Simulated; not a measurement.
All-electron atom: Md XXXII in [Xe] 4f14 5d2.

Calculated with a radial shooting solver on a logarithmic mesh with Libxc functionals: non-relativistic Kohn-Sham, LB94 model potential, spin-polarised, spherical densities, point nucleus; open shells are filled with parallel spins first (spin-orbit coupling, left out, can overturn this in heavy ions); relativity is left out, which matters for an element this heavy.

Energy parts (hartree):
part                   energy
kinetic            31661.2759
electron-nucleus  -72664.9732
Hartree             9850.3628
(The LB94 potential has no energy functional, so no total or exchange-correlation energy is given.)

Orbitals (lengths in bohr, moments of r in powers of bohr; r(max) is where P^2 peaks; r(90%) holds 90 % of the orbital's charge):
| orbital | occ. | eigenvalue (hartree) | r(max) | <r^4> | <r^2> | r(90%) |
|---|---|---|---|---|---|---|
| 1s down | 1 | -4525.069 | 0.009937 | 2.242e-07 | 0.0002986 | 0.0266 |
| 1s up | 1 | -4525.067 | 0.009937 | 2.242e-07 | 0.0002986 | 0.0266 |
| 2s up | 1 | -828.5891 | 0.05360 | 0.00003448 | 0.004548 | 0.0953 |
| 2s down | 1 | -828.5728 | 0.05360 | 0.00003448 | 0.004548 | 0.0953 |
| 2p up | 3 | -805.6018 | 0.04142 | 0.00002123 | 0.003329 | 0.0845 |
| 2p down | 3 | -805.5930 | 0.04142 | 0.00002123 | 0.003329 | 0.0845 |
| 3s up | 1 | -240.2648 | 0.1439 | 0.001069 | 0.02692 | 0.224 |
| 3s down | 1 | -240.2594 | 0.1439 | 0.001069 | 0.02692 | 0.224 |
| 3p up | 3 | -228.7268 | 0.1345 | 0.0009167 | 0.02443 | 0.216 |
| 3p down | 3 | -228.7181 | 0.1345 | 0.0009166 | 0.02443 | 0.216 |
| 3d up | 5 | -207.1290 | 0.1043 | 0.0005718 | 0.01830 | 0.193 |
| 3d down | 5 | -207.1099 | 0.1043 | 0.0005719 | 0.01830 | 0.193 |
| 4s up | 1 | -87.26664 | 0.3093 | 0.01874 | 0.1157 | 0.455 |
| 4s down | 1 | -87.26002 | 0.3093 | 0.01876 | 0.1158 | 0.455 |
| 4p up | 3 | -81.72470 | 0.3049 | 0.01874 | 0.1147 | 0.456 |
| 4p down | 3 | -81.71661 | 0.3050 | 0.01877 | 0.1147 | 0.456 |
| 4d up | 5 | -71.35216 | 0.2907 | 0.01817 | 0.1103 | 0.455 |
| 4d down | 5 | -71.34180 | 0.2908 | 0.01820 | 0.1103 | 0.455 |
| 4f up | 7 | -56.90859 | 0.2402 | 0.01536 | 0.09607 | 0.439 |
| 4f down | 7 | -56.89963 | 0.2402 | 0.01538 | 0.09615 | 0.439 |
| 5s up | 1 | -41.85386 | 0.5971 | 0.2191 | 0.4035 | 0.837 |
| 5s down | 1 | -41.81425 | 0.5964 | 0.2181 | 0.4024 | 0.836 |
| 5p up | 3 | -39.39583 | 0.6056 | 0.2375 | 0.4185 | 0.855 |
| 5p down | 3 | -39.35298 | 0.6047 | 0.2364 | 0.4173 | 0.854 |
| 5d up | 2 | -34.92409 | 0.6214 | 0.2784 | 0.4489 | 0.893 |
| 5d down | 0 | -34.87712 | 0.6203 | 0.2770 | 0.4476 | 0.892 |

The highest occupied level is 5d up at -950.33 eV. The electron density at the nucleus is 7.464e+05 e/bohr^3. Summed over all electrons, <r^2> = 7.992 bohr^2, which gives a Langevin (diamagnetic) susceptibility term of -6.33 x 10^-6 cm^3/mol.

Cost: the run behind this took 0.22 s on one thread (processor not recorded).
